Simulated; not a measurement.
Vertical singlet–triplet gap (eV) of eight compounds of closed-shell metals: PBE beside PBE0, computed with an electronic-structure code for isolated molecules in the bases named; differences from unrounded values. The eight are the first of their class met in an unordered collection, after screening for sound electronic states; none was chosen by its value. Functionals give these values as differences of separate SCF runs (ΔSCF), EOM-CCSD as a root; each molecule has one DFT geometry for both levels.

| molecule | basis | PBE0 | PBE | difference |
|---|---|---|---|---|
| Ga(H)(OH)(OMe) (CH₅GaO₂), SMILES C[O][GaH][OH] | def2-SVPD | 5.67 | 5.29 | -0.38 |
| C2H3AlFNO, SMILES [Al]([F])([CH3])[N]=C=O | def2-SVPD | 6.09 | 5.67 | -0.42 |
| C2H5BeBr, SMILES C[CH2][Be][Br] | def2-SVPD | 6.03 | 5.61 | -0.42 |
| Al(Me)2(SeH) (C₂H₇AlSe), SMILES [Al]([SeH])([CH3])[CH3] | def2-SVPD | 4.98 | 4.68 | -0.30 |
| Ga(F)2(OMe) (CH₃F₂GaO), SMILES [Ga]([F])([O]C)[F] | def2-SVPD | 5.35 | 5.01 | -0.34 |
| Be(Me)(NMe2) (C3H9BeN), SMILES [CH3][Be][N](C)C | def2-SVPD | 4.97 | 4.81 | -0.16 |
| Ga(Br)(Me)(NH2) (CH₅BrGaN), SMILES [CH3][Ga]([NH2])[Br] | def2-SVPD | 5.41 | 5.10 | -0.31 |
| BrFGaHO, SMILES [F][Ga]([OH])[Br] | def2-SVPD | 5.68 | 5.11 | -0.58 |

PBE lies below PBE0 in 8 and above it in 0 of the eight; the mean signed difference is -0.36 and the largest -0.58 eV.
